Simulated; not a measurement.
Results of a calculation; reference values are marked as such.
Exchange energies: the exact (Fock) value of the Kohn-Sham orbitals and density-functional approximations, as 100 (|E| - |E exact|)/|E exact|, negative where the magnitude is too small. Species: Mc [Rn] 5f14 6d10 7s2 7p3; Og [Rn] 5f14 6d10 7s2 7p6. Code: a radial shooting solver on a logarithmic mesh with Libxc functionals. Model: non-relativistic Kohn-Sham, LDA (Slater exchange, Perdew-Wang correlation), spin-polarised, spherical densities, point nucleus. Every spin shell is full or empty, so the densities are truly spherical. Functionals are evaluated on that one density, not self-consistently.

| functional | Mc | Og |
|---|---|---|
| exact (hartree) | -620.346 | -645.651 |
| LDA | -3.25 | -3.22 |
| PBE | -0.36 | -0.35 |
| PBEsol | -1.58 | -1.57 |
| PW86 | -0.53 | -0.54 |
| G96 | +0.45 | +0.45 |
| EV93 | -0.63 | -0.63 |
| APBE | +0.14 | +0.14 |
| TPSS | -0.53 | -0.54 |
| SCAN | -0.08 | -0.09 |
| MS2 | -0.71 | -0.71 |
| Tao-Mo | -0.85 | -0.84 |
| TASK | -1.61 | -1.60 |

Two timed runs behind this took 0.53 s of wall time each, on one thread (processor not recorded).
